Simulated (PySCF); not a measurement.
Ga(Cl)2(OH)(NH3) (Cl₂GaH₄NO), SMILES N.[Cl][Ga]([OH])[Cl] (of its parts, which are bonded in the computed structure), neutral, multiplicity 1.

The structure is a stationary point at B3LYP-D3(BJ)/def2-SVP. The structure was generated by enumeration; whether it is a known compound was not checked. The values are those of a single conformer.

Calculation: TDDFT-M06-2X/def2-SVPD run with PySCF.

Vertical excitations. The molecule is in vacuum. State labels are in the subgroup Cs.

```
state  symmetry  energy (eV)  λ (nm)      f                                                                  main pairs
-----  --------  -----------  ------  -----  --------------------------------------------------------------------------
S1           A"         6.84     181  0.002                                            HOMO→LUMO 54 %, HOMO→LUMO+1 14 %
S2           A"         7.17     173  0.091                                            HOMO−1→LUMO 61 %, HOMO→LUMO 12 %
S3           A"         7.28     170  0.054        HOMO−4→LUMO 50 %, HOMO−4→LUMO+1 17 %, HOMO−1→LUMO 8 %, HOMO→LUMO 8 %
S4           A'         7.29     170  0.121                                                            HOMO−2→LUMO 76 %
S5           A'         7.43     167  0.104                                        HOMO−3→LUMO 73 %, HOMO−3→LUMO+1 11 %
S6           A"         7.87     157  0.002                                            HOMO→LUMO+1 58 %, HOMO→LUMO 18 %
S7           A"         8.16     152  0.000  HOMO−1→LUMO+1 27 %, HOMO−4→LUMO+1 24 %, HOMO−4→LUMO 14 %, HOMO−1→LUMO 10 %
S8           A'         8.20     151  0.033    HOMO−5→LUMO 38 %, HOMO−2→LUMO+1 24 %, HOMO−5→LUMO+1 8 %, HOMO−2→LUMO 8 %
S9           A'         8.22     151  0.038                       HOMO−2→LUMO+1 38 %, HOMO−5→LUMO 27 %, HOMO−2→LUMO 8 %
S10          A"         8.30     149  0.002   HOMO−4→LUMO+1 29 %, HOMO−1→LUMO+1 28 %, HOMO−4→LUMO 15 %, HOMO−1→LUMO 7 %
T1           A"         6.56     189      0       HOMO→LUMO 33 %, HOMO−4→LUMO 14 %, HOMO→LUMO+1 12 %, HOMO−4→LUMO+1 9 %
T2           A"         6.82     182      0       HOMO→LUMO 26 %, HOMO−1→LUMO 21 %, HOMO−1→LUMO+1 10 %, HOMO−4→LUMO 9 %
T3           A'         6.90     180      0                                        HOMO−2→LUMO 54 %, HOMO−2→LUMO+1 22 %
T4           A"         7.04     176      0   HOMO−4→LUMO 29 %, HOMO−1→LUMO 29 %, HOMO−4→LUMO+1 10 %, HOMO−1→LUMO+1 6 %
```
Triplets are in the Tamm–Dancoff approximation, which puts them higher than full response would, so one can lie above its singlet here.
